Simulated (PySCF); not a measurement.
The same groups moved round the core (benzothiophene chloro+silyl). Isolated molecules, 0 K electronic values unless said otherwise. Strings in code marks are SMILES.

Calculation: PBE0-D3(BJ)/def2-TZVP // PBE0-D3(BJ)/def2-SVP (PySCF). Excitations are Tamm–Dancoff values on a coarser integration grid. The basis has no diffuse functions, so Rydberg states are missing or too high.

```json
[
 {"species": "`[SiH3]c1c(Cl)ccc2sccc12`", "S1 excitation (TDA) (eV)": "[?]", "HOMO–LUMO gap (eV)": "5.25", "S1–T1 gap (TDA) (eV)": "1.25", "S1 oscillator strength": "0.043"},
 {"species": "`[SiH3]c1cc(Cl)c2ccsc2c1`", "S1 excitation (TDA) (eV)": "4.49", "HOMO–LUMO gap (eV)": "[?]", "S1–T1 gap (TDA) (eV)": "1.27", "S1 oscillator strength": "[?]"},
 {"species": "`[SiH3]c1cc(Cl)cc2ccsc12`", "S1 excitation (TDA) (eV)": "4.50", "HOMO–LUMO gap (eV)": "5.28", "S1–T1 gap (TDA) (eV)": "[?]", "S1 oscillator strength": "[?]"},
 {"species": "`[SiH3]c1cc2cc(Cl)ccc2s1`", "S1 excitation (TDA) (eV)": "4.43", "HOMO–LUMO gap (eV)": "5.16", "S1–T1 gap (TDA) (eV)": "1.22", "S1 oscillator strength": "0.038"},
 {"species": "`s1c2c(ccc(c2)Cl)cc1[SiH3]`", "S1 excitation (TDA) (eV)": "4.55", "HOMO–LUMO gap (eV)": "5.14", "S1–T1 gap (TDA) (eV)": "1.40", "S1 oscillator strength": "0.059"},
 {"species": "`[SiH3]c1cc2ccsc2cc1Cl`", "S1 excitation (TDA) (eV)": "4.57", "HOMO–LUMO gap (eV)": "[?]", "S1–T1 gap (TDA) (eV)": "1.30", "S1 oscillator strength": "0.011"}
]
```

What belongs in the gaps?


- `[SiH3]c1c(Cl)ccc2sccc12`, S1 excitation (TDA) (eV): 4.52
- `[SiH3]c1cc(Cl)c2ccsc2c1`, HOMO–LUMO gap (eV): 5.17
- `[SiH3]c1cc(Cl)c2ccsc2c1`, S1 oscillator strength: 0.094
- `[SiH3]c1cc(Cl)cc2ccsc12`, S1–T1 gap (TDA) (eV): 1.20
- `[SiH3]c1cc(Cl)cc2ccsc12`, S1 oscillator strength: 0.037
- `[SiH3]c1cc2ccsc2cc1Cl`, HOMO–LUMO gap (eV): 5.36
